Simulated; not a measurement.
Species: Xe V. Configuration: [Kr] 4d10 5s2 5p1.5 6p0.5 (fractional occupations, a model configuration).

All-electron calculation, scalar-relativistic Kohn-Sham, r2SCAN, spin-polarised, spherical densities, finite nucleus; open shells are filled with parallel spins first (spin-orbit coupling, left out, can overturn this in heavy ions); meta-GGA in the generalised Kohn-Sham scheme; Fermi nuclear charge, rms radius 4.7859 fm. Program: a radial shooting solver on a logarithmic mesh with Libxc functionals.

Energy parts (hartree):
total: -7443.53892
kinetic: 7827.88923
electron-nucleus: -17923.71074
Hartree: 2837.82369
exchange-correlation: -185.54110

Orbitals (lengths in bohr, moments of r in powers of bohr; r(90%) holds 90 % of the orbital's charge):
[
 {"orbital": "1s up", "occ.": "1", "eigenvalue (hartree)": "-1267.212", "<r^4>": "2.439e-06", "r(90%)": "0.0480", "<r>": "0.02666"},
 {"orbital": "1s down", "occ.": "1", "eigenvalue (hartree)": "-1267.207", "<r^4>": "2.438e-06", "r(90%)": "0.0480", "<r>": "0.02666"},
 {"orbital": "2s up", "occ.": "1", "eigenvalue (hartree)": "-199.4377", "<r^4>": "0.0004124", "r(90%)": "0.177", "<r>": "0.1146"},
 {"orbital": "2s down", "occ.": "1", "eigenvalue (hartree)": "-199.4370", "<r^4>": "0.0004124", "r(90%)": "0.177", "<r>": "0.1146"},
 {"orbital": "2p up", "occ.": "3", "eigenvalue (hartree)": "-179.0330", "<r^4>": "0.0002992", "r(90%)": "0.163", "<r>": "0.1003"},
 {"orbital": "2p down", "occ.": "3", "eigenvalue (hartree)": "-179.0297", "<r^4>": "0.0002992", "r(90%)": "0.163", "<r>": "0.1003"},
 {"orbital": "3s up", "occ.": "1", "eigenvalue (hartree)": "-42.52370", "<r^4>": "0.01736", "r(90%)": "0.449", "<r>": "0.3057"},
 {"orbital": "3s down", "occ.": "1", "eigenvalue (hartree)": "-42.52113", "<r^4>": "0.01735", "r(90%)": "0.449", "<r>": "0.3057"},
 {"orbital": "3p up", "occ.": "3", "eigenvalue (hartree)": "-35.89116", "<r^4>": "0.01825", "r(90%)": "0.456", "<r>": "0.3039"},
 {"orbital": "3p down", "occ.": "3", "eigenvalue (hartree)": "-35.88759", "<r^4>": "0.01825", "r(90%)": "0.456", "<r>": "0.3039"},
 {"orbital": "3d up", "occ.": "5", "eigenvalue (hartree)": "-26.06999", "<r^4>": "0.01584", "r(90%)": "0.440", "<r>": "0.2808"},
 {"orbital": "3d down", "occ.": "5", "eigenvalue (hartree)": "-26.06622", "<r^4>": "0.01583", "r(90%)": "0.440", "<r>": "0.2808"},
 {"orbital": "4s up", "occ.": "1", "eigenvalue (hartree)": "-9.27001", "<r^4>": "0.4918", "r(90%)": "1.03", "<r>": "0.7167"},
 {"orbital": "4s down", "occ.": "1", "eigenvalue (hartree)": "-9.26148", "<r^4>": "0.4917", "r(90%)": "1.03", "<r>": "0.7170"},
 {"orbital": "4p up", "occ.": "3", "eigenvalue (hartree)": "-7.15539", "<r^4>": "0.6660", "r(90%)": "1.11", "<r>": "0.7638"},
 {"orbital": "4p down", "occ.": "3", "eigenvalue (hartree)": "-7.14756", "<r^4>": "0.6625", "r(90%)": "1.11", "<r>": "0.7637"},
 {"orbital": "4d up", "occ.": "5", "eigenvalue (hartree)": "-4.05758", "<r^4>": "1.296", "r(90%)": "1.32", "<r>": "0.8702"},
 {"orbital": "4d down", "occ.": "5", "eigenvalue (hartree)": "-4.04570", "<r^4>": "1.260", "r(90%)": "1.31", "<r>": "0.8667"},
 {"orbital": "5s up", "occ.": "1", "eigenvalue (hartree)": "-2.40759", "<r^4>": "14.84", "r(90%)": "2.42", "<r>": "1.703"},
 {"orbital": "5s down", "occ.": "1", "eigenvalue (hartree)": "-2.31666", "<r^4>": "14.73", "r(90%)": "2.41", "<r>": "1.695"},
 {"orbital": "5p up", "occ.": "1.5", "eigenvalue (hartree)": "-1.87100", "<r^4>": "24.18", "r(90%)": "2.73", "<r>": "1.913"},
 {"orbital": "5p down", "occ.": "0", "eigenvalue (hartree)": "-1.77098", "<r^4>": "22.76", "r(90%)": "2.69", "<r>": "1.891"},
 {"orbital": "5d up", "occ.": "0", "eigenvalue (hartree)": "-1.14415", "<r^4>": "74.26", "r(90%)": "3.64", "<r>": "2.492"},
 {"orbital": "5d down", "occ.": "0", "eigenvalue (hartree)": "-0.99229", "<r^4>": "48.94", "r(90%)": "3.24", "<r>": "2.277"},
 {"orbital": "6s up", "occ.": "0", "eigenvalue (hartree)": "-0.98325", "<r^4>": "269.0", "r(90%)": "4.97", "<r>": "3.573"},
 {"orbital": "6p up", "occ.": "0.5", "eigenvalue (hartree)": "-0.82521", "<r^4>": "417.2", "r(90%)": "5.53", "<r>": "3.999"}
]

The highest occupied level is 6p up at -22.455 eV. The configuration is held as typed, so some empty levels lie below it. Summed over all electrons, <r^2> = 37.22 bohr^2, which gives a Langevin (diamagnetic) susceptibility term of -29.5 x 10^-6 cm^3/mol. The spin density at the nucleus is -2.260 e/bohr^3 (1s -0.648, 2s 0.261, 3s 0.393, 4s 1.225, 5s -3.491). The electron density at the nucleus is 2.806e+05 e/bohr^3 (large components only).

Time and hardware: the run behind this needed 0.22 s of wall time on one thread (processor not recorded).
